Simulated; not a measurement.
This singlet, hydroxymethylene (HCOH) in its cis form (the trans conformer is lower in energy), lies 0.96 eV below the relaxed triplet at the level composite: frozen-core CCSD(T) with HF/cc-pVQZ and the correlation energy extrapolated as X^-3 from cc-pVTZ and cc-pVQZ, plus CCSDT(Q) minus CCSD(T) in cc-pVDZ.

Level of theory: PBE0-D3(BJ)/def2-TZVP run with an electronic-structure code. No frequencies were computed at this level.

Input:
```yaml
crystal:
  periodic: [false, false, false]
  atoms:
    - { symbol: C, position_ang: [0.614368, 0.509399, 0.004317] }
    - { symbol: O, position_ang: [-0.650341, 0.423684, -0.003046] }
    - { symbol: H, position_ang: [1.136451, -0.477903, 0.005616] }
    - { symbol: H, position_ang: [-1.100478, -0.45518, -0.006888] }
basis:
  gaussian: { orbitals: def2-tzvp }
hamiltonian:
  xc: pbe0
  dispersion: d3bj
relax:
  max_steps: 150
```

Output:

```
Functional definition: PBE0
419 factors; their error is unknown
mean field evaluation 1: about -3108.5038 eV, gradient 3.6e1 eV
mean field evaluation 2: about -3107.1738 eV, gradient 4.6e1 eV
mean field evaluation 4: about -3110.8683 eV, gradient 1.7e0 eV
mean field evaluation 8: about -3110.8761 eV, gradient 1.6e-2 eV
mean field evaluation 16: about -3110.8754 eV, gradient 3.1e-5 eV
mean field -3110.87535919 eV, -114.3225608230 hartree, gradient 3.1e-5 eV, S^2 0.000000; 0 other end points of the search recorded, 0 dependent functions left out
reference -3110.87537954 eV, -114.3225615711 hartree; 8, 8 occupied and 66, 66 virtual orbitals, 419 factors
relax step   1: F+E_penalty+E_count = -3110.89855513 eV  Δ(F+E_penalty+E_count) = +0.000e0 eV  max|allowed force component| = 1.482e0 eV/Å  Δτ_max = 0.0000 Å  (25 SCF iters, accepted)
these checks for a lower state are left out or cut short: starts, cluster_reference, orbital_swaps, neighbouring_geometries, increment
419 factors; their error is unknown
mean field -3110.93104138 eV, -114.3246071061 hartree, gradient 9.0e-6 eV, S^2 0.000000; 0 other end points of the search recorded, 0 dependent functions left out
reference -3110.93106175 eV, -114.3246078544 hartree; 8, 8 occupied and 66, 66 virtual orbitals, 419 factors
relax step   2: F+E_penalty+E_count = -3110.95427749 eV  Δ(F+E_penalty+E_count) = -5.572e-2 eV  max|allowed force component| = 1.031e0 eV/Å  Δτ_max = 0.0535 Å  (29 SCF iters, accepted)
these checks for a lower state are left out or cut short: starts, cluster_reference, orbital_swaps, neighbouring_geometries, increment
419 factors; their error is unknown
mean field -3110.94858048 eV, -114.3252516561 hartree, gradient 9.3e-6 eV, S^2 0.000000; 0 other end points of the search recorded, 0 dependent functions left out
reference -3110.94860092 eV, -114.3252524071 hartree; 8, 8 occupied and 66, 66 virtual orbitals, 419 factors
relax step   3: F+E_penalty+E_count = -3110.97183521 eV  Δ(F+E_penalty+E_count) = -1.756e-2 eV  max|allowed force component| = 1.752e-1 eV/Å  Δτ_max = 0.0322 Å  (30 SCF iters, accepted)
these checks for a lower state are left out or cut short: starts, cluster_reference, orbital_swaps, neighbouring_geometries, increment
419 factors; their error is unknown
mean field evaluation 32: about -3110.9520 eV, gradient 1.4e-3 eV
mean field -3110.94963035 eV, -114.3252902379 hartree, gradient 9.2e-6 eV, S^2 0.000000; 0 other end points of the search recorded, 0 dependent functions left out
reference -3110.94965075 eV, -114.3252909876 hartree; 8, 8 occupied and 66, 66 virtual orbitals, 419 factors
relax step   4: F+E_penalty+E_count = -3110.97289400 eV  Δ(F+E_penalty+E_count) = -1.059e-3 eV  max|allowed force component| = 7.261e-2 eV/Å  Δτ_max = 0.0130 Å  (32 SCF iters, accepted)
these checks for a lower state are left out or cut short: starts, cluster_reference, orbital_swaps, neighbouring_geometries, increment
419 factors; their error is unknown
mean field -3110.94984389 eV, -114.3252980854 hartree, gradient 9.2e-6 eV, S^2 0.000000; 0 other end points of the search recorded, 0 dependent functions left out
reference -3110.94986427 eV, -114.3252988345 hartree; 8, 8 occupied and 66, 66 virtual orbitals, 419 factors
relax step   5: F+E_penalty+E_count = -3110.97310574 eV  Δ(F+E_penalty+E_count) = -2.117e-4 eV  max|allowed force component| = 7.158e-2 eV/Å  Δτ_max = 0.0039 Å  (31 SCF iters, accepted)
these checks for a lower state are left out or cut short: starts, cluster_reference, orbital_swaps, neighbouring_geometries, increment
419 factors; their error is unknown
mean field -3110.94990532 eV, -114.3253003430 hartree, gradient 9.2e-6 eV, S^2 0.000000; 0 other end points of the search recorded, 0 dependent functions left out
reference -3110.94992571 eV, -114.3253010923 hartree; 8, 8 occupied and 66, 66 virtual orbitals, 419 factors
relax step   6: F+E_penalty+E_count = -3110.97316725 eV  Δ(F+E_penalty+E_count) = -6.151e-5 eV  max|allowed force component| = 3.010e-3 eV/Å  Δτ_max = 0.0013 Å  (31 SCF iters, accepted)
419 factors; their error is unknown
mean field evaluation 64: about -3110.9521 eV, gradient 2.0e-1 eV
mean field -3110.94990532 eV, -114.3253003430 hartree, gradient 9.2e-6 eV, S^2 0.000000; 1 other end points of the search recorded, 0 dependent functions left out
reference -3110.94992571 eV, -114.3253010923 hartree; 8, 8 occupied and 66, 66 virtual orbitals, 419 factors
Total energy: -3110.97318764 eV, -114.3261559522 hartree
Atom 0 at     0.630500     0.539914     0.004408 Å, force    -0.001243    -0.000073    -0.000016 eV/Å
Atom 1 at    -0.663916     0.434934    -0.003051 Å, force    -0.000784    -0.002445     0.000002 eV/Å
Atom 2 at     1.049988    -0.501196     0.005119 Å, force     0.000935    -0.000491     0.000010 eV/Å
Atom 3 at    -1.016572    -0.473652    -0.006477 Å, force     0.001092     0.003010     0.000004 eV/Å
Dipole moment:    -0.314376    -0.655797    -0.002811 e Å
```

Cost: roughly 5 core-seconds.
